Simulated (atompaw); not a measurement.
# Plane-wave convergence, PAW (atompaw) potential for Ra (Z = 88)

```
Element                 : radium (Ra)
Generator               : atompaw 4.2.0.5
Type                    : PAW
Functional              : PBE
Relativity              : scalar-relativistic
Frozen core             : [Xe] 4f14 5d10
Valence charge          : 10
Reference configuration : 6s2 6p6 6d0 7s2 7p0
Partial waves           : 6s (bound): rc 2.85 bohr; 7s (bound): rc 3.00 bohr; 6p (bound): rc 2.65 bohr; 7p (bound, empty): rc 3.00 bohr; 6d (bound, empty): rc 3.00 bohr; 6d channel at 0.25 Ry: rc 3.00 bohr
Local potential         : bessel scheme, radius 2.75 bohr
Core correction         : smooth core density matched at 2.35 bohr
Augmentation charge     : gaussian compensation charge, radius 2.40 bohr; PAW radius 3.00 bohr; waves and projectors: custom polynom2 7 10 vanderbiltortho
```

The pseudo-atom Hamiltonian at the reference potential is diagonalised in spherical Bessel functions j_l(qr) that vanish at 20 bohr, with q² up to the cutoff. All-electron valence levels (Ry): 6s -2.5699, 7s -0.2412, 6p -1.2186, 7p -0.0741, 6d -0.0964.

Question: How do the lowest levels (Ry) of each channel move with the cutoff, and are there ghosts?

Answer:

```csv
cutoff (Ry),s #1,s #2,p #1,p #2,p #3,d #1,f #1,f #2,Σ f·Δε (mRy)
8,-2.5637,-0.2405,-1.1314,-0.0729,0.0533,-0.0925,0.0833,0.1874,537.2
12,-2.5656,-0.2407,-1.2102,-0.0736,0.0528,-0.0957,0.0833,0.1874,59.8
18,-2.5690,-0.2411,-1.2136,-0.0739,0.0527,-0.0960,0.0833,0.1874,32.0
25,-2.5694,-0.2412,-1.2175,-0.0739,0.0526,-0.0963,0.0833,0.1874,7.7
35,-2.5697,-0.2412,-1.2181,-0.0740,0.0526,-0.0964,0.0833,0.1874,3.0
45,-2.5699,-0.2412,-1.2183,-0.0740,0.0526,-0.0964,0.0833,0.1874,1.6
55,-2.5699,-0.2412,-1.2185,-0.0740,0.0526,-0.0964,0.0833,0.1874,0.7
70,-2.5699,-0.2412,-1.2185,-0.0740,0.0526,-0.0964,0.0833,0.1874,0.3
400,-2.5699,-0.2412,-1.2186,-0.0740,0.0526,-0.0964,0.0833,0.1874,0.0
```

Result: no extra level below or beside the all-electron valence levels (s, p, d, f tested); 10 mRy is reached at 25 Ry and 1 mRy at 55 Ry.

Cost: the atompaw run behind this took 9.8 s (wall time) on one thread (processor not recorded).
